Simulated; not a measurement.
Results of a calculation; reference values are marked as such.
Question: The mean radii <r> (bohr) of the occupied orbitals of an atom or ion are listed with their occupations. Code: a radial shooting solver on a logarithmic mesh with Libxc functionals. Model: scalar-relativistic Kohn-Sham, BLYP, spin-polarised, spherical densities, finite nucleus; Fermi nuclear charge, rms radius of each element as measured or else 0.836 A^(1/3) + 0.57 fm.

| orbital | occ. | <r> |
|---|---|---|
| 1s up | 1 | 0.01087 |
| 1s down | 1 | 0.01087 |
| 2s up | 1 | 0.04558 |
| 2s down | 1 | 0.04558 |
| 2p up | 3 | 0.04465 |
| 2p down | 3 | 0.04465 |
| 3s up | 1 | 0.1184 |
| 3s down | 1 | 0.1184 |
| 3p up | 3 | 0.1262 |
| 3p down | 3 | 0.1262 |
| 3d up | 5 | 0.1159 |
| 3d down | 5 | 0.1159 |
| 4s up | 1 | 0.2530 |
| 4s down | 1 | 0.2530 |
| 4p up | 3 | 0.2796 |
| 4p down | 3 | 0.2796 |
| 4d up | 5 | 0.2886 |
| 4d down | 5 | 0.2886 |
| 4f up | 7 | 0.2762 |
| 4f down | 7 | 0.2762 |
| 5s up | 1 | 0.5058 |
| 5s down | 1 | 0.5058 |
| 5p up | 3 | 0.5793 |
| 5p down | 3 | 0.5793 |
| 5d up | 5 | 0.6616 |
| 5d down | 5 | 0.6615 |
| 6s up | 1 | 1.077 |
| 6s down | 1 | 1.075 |
| 6p up | 3 | 1.347 |
| 6p down | 3 | 1.340 |
| 5f up | 7 | 0.8581 |
| 5f down | 7 | 0.8553 |
| 6d up | 1 | 1.911 |
| 7s up | 1 | 2.474 |
| 7p up | 1 | 3.134 |

Name the element and its charge. Open shells, if any, are filled with parallel spins first.

Answer: Z = 106, seaborgium, charge +3: Sg3+ in [Rn] 5f14 6d1 7s1 7p1. The 1s radius gives Z: for a bare nucleus <r> = (2 gamma + 1)/(2Z) with gamma = sqrt(1 - (Z/c)^2), 0.0107 bohr for Z = 106, and screening makes it slightly larger (0.01087 here). The occupations add up to 103, and the charge is Z minus that.

Cost: the calculation behind this took 0.43 s of wall time on one thread (processor not recorded).
